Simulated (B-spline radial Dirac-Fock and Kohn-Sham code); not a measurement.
# Two-hole binding energies of Bh⁷⁺

System: the Bh⁷⁺ ion, configuration [Rn] 5f14 (predicted ground configuration).

Input file task.json (cfg lists n, l and occupation; rrms is the nuclear radius in fm):

```json
{"items": [{
  "Z": 107,
  "q": 7,
  "cfg": [[1, 0, 2], [2, 0, 2], [2, 1, 6], [3, 0, 2], [3, 1, 6], [3, 2, 10], [4, 0, 2], [4, 1, 6], [4, 2, 10], [4, 3, 14], [5, 0, 2], [5, 1, 6], [5, 2, 10], [5, 3, 14], [6, 0, 2], [6, 1, 6]],
  "A": 270,
  "rrms": 5.9733,
  "do": ["binding", "quiet", "double"]
}]}
```

Launch: `python xray_run.py task.json out`

These are calculated numbers from an atomic code on a B-spline grid; the model is Dirac-Fock ΔSCF + Breit + QED. U is the two-hole binding energy less the two single-hole energies, the effective repulsion of the holes after relaxation. Each two-hole energy is an average over J within one jj subconfiguration.

```tsv
holes	E(a) (eV)	E(b) (eV)	E(ab) (eV)	U (eV)
1s⁻²	168934.4	168934.4	340653.0	2784.1
1s⁻¹ 3d3/2⁻¹	168934.4	5891.3	175009.5	183.8
2p3/2⁻²	24548.6	24548.6	49481.0	383.9
2s⁻¹ 3p3/2⁻¹	33876.4	6626.3	40659.5	156.8
2s⁻¹ 3d5/2⁻¹	33876.4	5534.4	39576.1	165.3
2p3/2⁻¹ 3d3/2⁻¹	24548.6	5891.3	30618.7	178.8
2p3/2⁻¹ 3d5/2⁻¹	24548.6	5534.4	30244.6	161.7
3d3/2⁻²	5891.3	5891.3	11915.4	132.8
4d3/2⁻¹ 4d5/2⁻¹	1487.2	1392.0	2929.0	49.9
4f5/2⁻²	923.0	923.0	1898.5	52.4
4f7/2⁻²	896.3	896.3	?	?
5p1/2⁻²	628.1	628.1	1289.0	32.7
5p1/2⁻¹ 5p3/2⁻¹	628.1	476.3	1133.3	28.8
5d5/2⁻²	306.2	306.2	638.9	26.6
```

Q: Give the missing two-hole energy and U.

A: E(ab) = 1844.7 eV and U = 52.0 eV.
